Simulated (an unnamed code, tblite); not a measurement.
Species of one formula, C6H12CuN2O4 (doublet), each relaxed with PBE-D4/def2-SVP in the unnamed code.

The xTB rows come from tblite. Correlated methods freeze 21 core orbitals. Single mean-field runs in def2-TZVP are fitted with def2-universal-jkfit.

Run but left out: HF/STO-3G (A: ⟨S²⟩ 2.04, where a pure state has 0.75).

Other spin states weren't relaxed.

A: cis-Cu(NH3)2(malonaldehydate)2 (C6H12CuN2O4)

```xyz
25

C     1.9841   -1.5034   -0.2913
C     1.5460   -2.1567   -1.4629
C     0.2239   -2.1047   -1.9472
C     0.3237    2.1295    1.6275
C     1.0383    2.7296    0.5812
C     0.9623    2.3760   -0.7980
Cu   -0.5698   -0.2096    0.0772
N    -1.2085   -1.5807    1.8434
N    -2.3503    0.6329   -0.5488
O     1.3147   -0.7729    0.4992
O    -0.7692   -1.4811   -1.4608
O    -0.4925    1.1455    1.5989
O     0.2468    1.4914   -1.3279
H    -1.1826   -0.8325    2.5502
H    -0.3998   -2.1832    2.0429
H    -2.0506   -2.1444    2.0141
H    -2.8905    1.1309    0.1679
H    -2.9609   -0.0016   -1.0766
H    -1.9411    1.3212   -1.1979
H     3.0588   -1.6565   -0.0137
H     2.2781   -2.7540   -2.0247
H     0.0131   -2.6956   -2.8751
H     0.4857    2.5750    2.6437
H     1.7119    3.5566    0.8524
H     1.6282    2.9885   -1.4737
```

B: trans-Cu(NH3)2(malonaldehydate)2 (C₆H₁₂CuN₂O₄)

```xyz
25

C     2.0126    1.8121    1.0978
C     1.0321    2.6936    1.6050
C    -0.3564    2.4343    1.5779
C    -2.0143   -1.8118   -1.0973
C    -1.0341   -2.6932   -1.6050
C     0.3544   -2.4340   -1.5780
Cu   -0.0010    0.0000    0.0003
N     0.0131   -1.3929    1.8546
N    -0.0109    1.3923   -1.8544
O     1.8447    0.7080    0.5029
O    -0.9615    1.4449    1.0720
O    -1.8463   -0.7080   -0.5024
O     0.9597   -1.4445   -1.0721
H    -0.2917   -2.3587    1.6750
H    -0.5996   -1.0226    2.5927
H     0.9595   -1.4514    2.2524
H     0.2848    2.3604   -1.6721
H    -0.9530    1.4435   -2.2632
H     0.6130    1.0261   -2.5852
H     3.0777    2.1301    1.2491
H     1.3742    3.6146    2.0993
H    -1.0046    3.2027    2.0761
H    -3.0789   -2.1295   -1.2491
H    -1.3763   -3.6140   -2.0994
H     1.0026   -3.2020   -2.0768
```

**Question.** Estimate which lies lowest at each level, and how far above it the others are (kcal/mol).

**Answer.** 
| level | A | B |
| --- | --- | --- |
| GFN1-xTB | 1.9 | 0.0 |
| GFN2-xTB | 1.7 | 0.0 |
| HF/def2-TZVP | 2.6 | 0.0 |
| PBE-D4/def2-SVP | 0.1 | 0.0 |
| PBE-D4/def2-TZVP | 0.7 | 0.0 |
| r2SCAN-D4/def2-TZVP | 0.4 | 0.0 |
| PBE0-D4/def2-SVP | 0.0 | 0.6 |
| PBE0-D4/def2-TZVP | 0.0 | 0.1 |
| B2PLYP/def2-TZVP | 0.0 | 0.3 |
| RPA@PBE/def2-TZVP | 0.5 | 0.0 |
| MP2/def2-TZVP | 0.0 | 0.0 |
Point groups (tolerance 0.1 Å): A not assigned, B not assigned. A and B have the same bonds, so they are conformers or stereoisomers.

Timing (inputs of 25 atoms): wall time on 2 threads of AMD EPYC 7R13, plus one NVIDIA H100 GPU. For example: PBE-D4/def2-SVP single point in the unnamed code (2 runs), 4.3 to 9.5 s each on one NVIDIA H100 GPU, with 2 threads; PBE0-D4/def2-TZVP single point in the unnamed code (2 runs), 6 to 11 s each on one NVIDIA H100 GPU, with 2 threads; PBE0-D4/def2-SVP single point in the unnamed code (2 runs), 5.5 to 12 s each on one NVIDIA H100 GPU, with 2 threads; r2SCAN-D4/def2-TZVP single point in the unnamed code (2 runs), 8 to 9 s each on one NVIDIA H100 GPU, with 2 threads; PBE-D4/def2-TZVP single point in the unnamed code (2 runs), 8 to 10 s each on one NVIDIA H100 GPU, with 2 threads. Each time covers all that its run computed. The hosts and some GPUs were shared, and the unnamed code was a development build.
